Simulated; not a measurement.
The numbers below are computed, except where a source is named.
All-electron atom: the francium ion Fr3+ in [Hg] 6p3.75 6d0.25 (fractional occupations, a model configuration). Code: a radial shooting solver on a logarithmic mesh with Libxc functionals. Model: Dirac Kohn-Sham, PW91, spin-unpolarised, spherical densities, finite nucleus; open shells fill j = l - 1/2 first; Fermi nuclear charge, rms radius 5.6951 fm.

Radial electron density D(r) = 4 pi r^2 rho(r):

| r (bohr) | D(r) (e/bohr) |
|---|---|
| 0.0009236 | 15.31 |
| 0.001084 | 19.10 |
| 0.001262 | 23.45 |
| 0.001481 | 28.93 |
| 0.001738 | 35.45 |
| 0.002023 | 42.68 |
| 0.002374 | 51.43 |
| 0.002786 | 61.31 |
| 0.003243 | 71.62 |
| 0.003806 | 83.17 |
| 0.004431 | 94.40 |
| 0.005199 | 105.9 |
| 0.006102 | 116.2 |
| 0.007103 | 124.0 |
| 0.008336 | 129.4 |
| 0.009782 | 131.2 |
| 0.01139 | 129.6 |
| 0.01336 | 125.2 |
| 0.01568 | 119.7 |
| 0.01826 | 116.0 |
| 0.02142 | 116.5 |
| 0.02514 | 123.3 |
| 0.02927 | 135.3 |
| 0.03435 | 150.6 |
| 0.04031 | 162.7 |
| 0.04693 | 165.9 |
| 0.05507 | 158.4 |
| 0.06462 | 144.4 |
| 0.07523 | 134.1 |
| 0.08828 | 134.9 |
| 0.1028 | 146.4 |
| 0.1206 | 158.0 |
| 0.1415 | 153.8 |
| 0.1648 | 132.3 |
| 0.1934 | 105.4 |
| 0.2269 | 93.91 |
| 0.2642 | 100.8 |
| 0.31 | 110.5 |
| 0.3638 | 104.0 |
| 0.4235 | 81.66 |
| 0.497 | 55.62 |
| 0.5832 | 39.62 |
| 0.679 | 33.80 |
| 0.7968 | 30.26 |
| 0.935 | 24.58 |
| 1.089 | 17.91 |
| 1.277 | 12.06 |
| 1.499 | 8.304 |
| 1.745 | 6.014 |
| 2.048 | 4.097 |
| 2.384 | 2.516 |
| 2.798 | 1.256 |
| 3.283 | 0.5119 |
| 3.822 | 0.1846 |
| 4.485 | 0.05483 |
| 5.263 | 0.01374 |
| 6.128 | 0.002937 |
| 7.191 | 0.0004337 |

D(r) has 4 maxima, at r = 0.00978, 0.0454, 0.127, 0.320 bohr, and minima at 0.0196, 0.0808, 0.227 bohr, inside which lie 2.06, 10.99, 30.03 electrons.

Time and hardware: the calculation behind this took 0.2 s of wall time on one thread of Intel Xeon Platinum 8375C. The host was shared with other jobs.
